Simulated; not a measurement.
Candidate structures and what became of them. [YCl3]+. Multiplicity 2 throughout.

Atoms are numbered as in this geometry, which each start damages in one way:

```xyz
4

Y      0.0000     0.0000     0.0000
Cl     2.3607    -0.3855    -0.6503
Cl    -0.8956    -1.0167     2.0758
Cl    -1.4651     1.4021    -1.4255
```
Charge +1, spin multiplicity 2.

Method: PBE0/def2-TZVP with def2 ECPs, unrestricted.

```tsv
	start	first stationary point	final structure	point group	ΔE (kcal/mol)
A	bond Y1-Cl2 stretched by 0.5 A	minimum	same bonds	Cs	0.0
B	positions of Y1 and Cl4 exchanged	minimum	same bonds	Cs	0.0
C	all coordinates scaled by 0.88	first-order saddle (C2v; mode on Cl/Y; against the end: sorted bond angles differing by up to 34°)	same bonds	Cs	0.0
D	all coordinates scaled by 1.25	first-order saddle (D3h; mode on Y/Cl; against the end: Cl–Y 2.46 against 2.35/2.50 Å; sorted bond angles differing by up to 55°, perhaps another electronic state)	same bonds	Cs	0.0
```

A symmetric start tends to keep its symmetry and may stop on a saddle point; such points were followed down their imaginary modes. ΔE is the electronic energy of the final structure above the lowest one found. Bonds are judged by distance (1.2 times the sum of covalent radii, 1.32 for bridging hydrogen, 1.5 where pieces are held stiffly; atoms across a flat four-ring of two O, N, S or halogen bridges, and doubly bridged s-block atoms, are not joined). A few starts can't show that the lowest structure is among them.
Spin–orbit coupling is left out, which matters for heavy atoms. The multiplicity was held at 2; other spin states were not compared, and one may lie lower.
A, B: The run left the plane of its flat start without a push: numerical noise or an electronic solution of lower symmetry broke it.
